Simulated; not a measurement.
Geometry optimisation, RKS r2SCANh-D4/def2-SVP.

Input:

```yaml
crystal:
  periodic: [false, false, false]
  atoms:
    - { symbol: B, position_ang: [-1.536986, -1.143433, 1.09723] }
    - { symbol: O, position_ang: [-0.258269, 0.343303, -0.896654] }
    - { symbol: C, position_ang: [1.123402, 0.460858, -0.655776] }
    - { symbol: S, position_ang: [-1.704572, 0.117631, 2.095439] }
    - { symbol: H, position_ang: [-0.719565, 0.898935, -0.252332] }
    - { symbol: H, position_ang: [-1.444171, -2.116653, 0.425427] }
    - { symbol: H, position_ang: [1.63736, -0.277702, -1.28618] }
    - { symbol: H, position_ang: [1.39034, 0.256839, 0.396417] }
    - { symbol: H, position_ang: [1.512561, 1.460021, -0.92357] }
basis:
  gaussian: { orbitals: def2-SVP }
hamiltonian:
  xc: r2scanh
  dispersion: d4
relax:
  f_tol: 0.03
  max_steps: 50
```

Run as:

```bash
$ dft run input.yaml --threads 2 --pin off --max-ram 3072MiB --backend cpu --events-out ev --progress --plain --runs-dir out
```

Task: Where does it end, and by what steps?

Result: The run converged. After 17 steps the energy has fallen by 0.336 eV; H6 moved furthest, 0.83 Å. Joined: B1–O2.

```json
{"step": "0", "energy less start (eV)": "0.0000", "largest force component (eV/Å)": "0.155", "accepted": "yes"}
{"step": "1", "energy less start (eV)": "-0.0064", "largest force component (eV/Å)": "0.435", "accepted": "yes"}
{"step": "2", "energy less start (eV)": "-0.0217", "largest force component (eV/Å)": "0.222", "accepted": "yes"}
{"step": "3", "energy less start (eV)": "-0.0279", "largest force component (eV/Å)": "0.289", "accepted": "yes"}
{"step": "4", "energy less start (eV)": "-0.0355", "largest force component (eV/Å)": "0.307", "accepted": "yes"}
{"step": "5", "energy less start (eV)": "-0.0544", "largest force component (eV/Å)": "0.506", "accepted": "yes"}
{"step": "6", "energy less start (eV)": "-0.0874", "largest force component (eV/Å)": "0.793", "accepted": "yes"}
{"step": "7", "energy less start (eV)": "-0.1542", "largest force component (eV/Å)": "0.909", "accepted": "yes"}
{"step": "8", "energy less start (eV)": "-0.1896", "largest force component (eV/Å)": "0.752", "accepted": "yes"}
{"step": "9", "energy less start (eV)": "-0.2717", "largest force component (eV/Å)": "0.296", "accepted": "yes"}
{"step": "10", "energy less start (eV)": "-0.3005", "largest force component (eV/Å)": "0.348", "accepted": "yes"}
{"step": "11", "energy less start (eV)": "-0.3120", "largest force component (eV/Å)": "0.307", "accepted": "yes"}
{"step": "12", "energy less start (eV)": "-0.3242", "largest force component (eV/Å)": "0.191", "accepted": "yes"}
{"step": "13", "energy less start (eV)": "-0.3261", "largest force component (eV/Å)": "0.370", "accepted": "yes"}
{"step": "14", "energy less start (eV)": "-0.3218", "largest force component (eV/Å)": "0.469", "accepted": "no"}
{"step": "15", "energy less start (eV)": "-0.3341", "largest force component (eV/Å)": "0.131", "accepted": "yes"}
{"step": "16", "energy less start (eV)": "-0.3361", "largest force component (eV/Å)": "0.044", "accepted": "yes"}
{"step": "17", "energy less start (eV)": "-0.3362", "largest force component (eV/Å)": "0.015", "accepted": "yes"}
```

```xyz
9
Properties=species:S:1:pos:R:3
B -1.108 -0.757 0.638
O -0.396 0.350 -0.262
C 1.009 0.304 -0.580
S -2.160 -0.096 1.769
H -0.693 1.179 0.170
H -0.682 -1.821 0.264
H 1.197 -0.686 -1.004
H 1.609 0.447 0.327
H 1.225 1.078 -1.323
```

Whether the end is a true minimum wasn't checked by a vibrational analysis.

The run took 53 s on 2 threads of Arm Neoverse V1 (shared host), peak memory 0.18 GiB.
